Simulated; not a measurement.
Born–Oppenheimer molecular dynamics of AlCl$_{2}$H$_{4}$Si (8 atoms, charge 0, multiplicity 2). It starts at the highest image of a converged band. Of that band: A vibrational analysis at the climbing image gives 2 clearly imaginary modes (165i, 53i cm⁻¹): a point of higher order. A lower path may pass nearby, or the ends, which weren't checked, may share the extra mode.

Method: UKS PBE0-D4/6-31G* in the program.

* ensemble: NVE (velocity Verlet)
* time step: 0.5 fs
* steps asked: 200
* starting velocities drawn for: 300 K
* seed: 4332

First frame:

```xyz
8
Properties=species:S:1:pos:R:3
Al 0.000 0.000 -0.115
H 0.002 0.000 1.539
Cl 1.800 0.000 -1.197
Cl -1.801 0.000 -1.193
Si 0.001 0.000 3.727
H -0.766 -1.192 4.185
H 1.415 -0.067 4.191
H -0.650 1.259 4.184
```

**Question.** How far do the bonds stretch over the last three quarters of this one trajectory? (Pairs bonded in most of those frames.)

**Answer.** 
| bond | mean (Å) | spread (Å) | shortest | longest |
| --- | --- | --- | --- | --- |
| Al1–H2 | 1.614 | 0.034 | 1.55 | 1.70 |
| Al1–Cl3 | 2.089 | 0.022 | 2.05 | 2.14 |
| Al1–Cl4 | 2.102 | 0.037 | 2.04 | 2.16 |
| Si5–H6 | 1.496 | 0.048 | 1.42 | 1.56 |
| Si5–H7 | 1.492 | 0.014 | 1.47 | 1.52 |
| Si5–H8 | 1.496 | 0.033 | 1.44 | 1.55 |

Mean temperature of the second half: 210 K. The conserved energy stayed within 0.11 meV per atom of its start (net change 0.059 meV per atom), so the integration is sound. A run of 0.1 ps of so small a system gives no equilibrium averages.

Run time: 12 min on 2 threads of Intel(R) Xeon(R) Platinum 8375C CPU @ 2.90GHz (Ice Lake), on a shared host, peak memory 0.28 GiB.
